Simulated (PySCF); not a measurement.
# Orbital energies and ionisation energy

Species: B(CNMe)Me3, C₅H₁₂BN.
Cartesian coordinates in Å at the PBE0-D3(BJ)/def2-SVP level; atoms count from 1:
```xyz
19
C5H12BN angstrom
B     -0.0056    0.0042   -0.7998
C      0.0040   -0.0063    0.7841
N      0.0080   -0.0117    1.9469
C      0.0110   -0.0187    3.3525
H      0.5275    0.8751    3.7307
H      0.5281   -0.9160    3.7218
H     -1.0219   -0.0208    3.7293
C      1.5624    0.0123   -1.2692
H      1.5785    0.0218   -2.3725
H      2.1236   -0.8817   -0.9484
H      2.1221    0.9012   -0.9325
C     -0.8000    1.3664   -1.2390
H     -0.8195    1.4001   -2.3419
H     -0.3101    2.2945   -0.8990
H     -1.8496    1.3959   -0.9001
C     -0.7883   -1.3579   -1.2599
H     -1.8355   -1.4067   -0.9161
H     -0.2848   -2.2857   -0.9391
H     -0.8126   -1.3726   -2.3631
```

Level: wB97X-D/def2-SVPD (PySCF). Frontier orbitals with their largest atomic shares (Löwdin; up to four atoms above 4 %):

| orbital | ε (eV) | main atoms |
| --- | --- | --- |
| HOMO−3 | -11.28 | C8 18 %, C16 18 %, C12 18 %, H10 7 % |
| HOMO−2 | -10.36 | B1 16 %, C8 14 %, C16 14 %, C12 14 % |
| HOMO−1 | -9.21 | ? |
| HOMO | -9.20 | ? |
| LUMO | 1.46 | C2 36 %, N3 29 %, C4 6 %, C8 6 % |
| LUMO+1 | 1.46 | C2 36 %, N3 29 %, C4 6 %, B1 5 % |
| LUMO+2 | 1.54 | C4 41 %, B1 11 %, H5 9 %, H7 9 % |

What vertical ionisation energy does ΔSCF give, and how far is −ε(HOMO) from it?

ΔSCF: 9.28 eV (895 kJ/mol; threshold wavelength 134 nm); ⟨S²⟩ of the doublet left behind is 0.756, against 0.75 for a pure doublet. −ε(HOMO) is 9.20 eV, 0.08 eV below it. In exact Kohn–Sham theory the two would be equal; wB97X-D (range-separated hybrid) comes within 0.08 eV of that here.

On which atoms does the HOMO lie?

HOMO: C8 28 %, B1 23 %, C16 15 %, C12 7 %; HOMO−1: C12 26 %, B1 23 %, C16 18 %, C8 6 %. These 2 orbitals lie within 0.02 eV of one another. The HOMO−2 lies 1.16 eV lower.

How many of the 10 lowest singlet excitations (vertical TDDFT, same level) lie below the ionisation energy?

All 10; they run from 6.02 to 8.32 eV.

What kinetic energy would electrons from this vertical process carry with 118.2 nm light (10.49 eV)?

10.49 − 9.28 = 1.21 eV.

Shift the occupied levels rigidly so that −ε(HOMO) equals the ΔSCF value. What binding energies result?

The shift is +0.08 eV: HOMO 9.28, HOMO−1 9.29, HOMO−2 10.44, HOMO−3 11.36 eV. A rigid shift is only a rough guide to the deeper ionisations.

With α = 90.3 au, estimate the like-pair dispersion coefficient by London's formula C6 = (3/4)α²I.

I = 0.3409 Eh, so C6 ≈ 2090 au, a rough estimate.

Geometry: PBE0-D3(BJ)/def2-SVP; no solvent, vibrations or thermal averaging.

The pairwise dispersion term of wB97X-D wasn't added to the energies; at a given geometry it leaves orbitals and properties as they are.

Cost: the TDDFT wB97X-D/def2-SVPD run behind this (19 atoms in its input) took 3.5 min of wall time on one thread of Arm Neoverse V1, with a peak memory of 1.2 GiB. The host was shared with other jobs, which can slow a run.
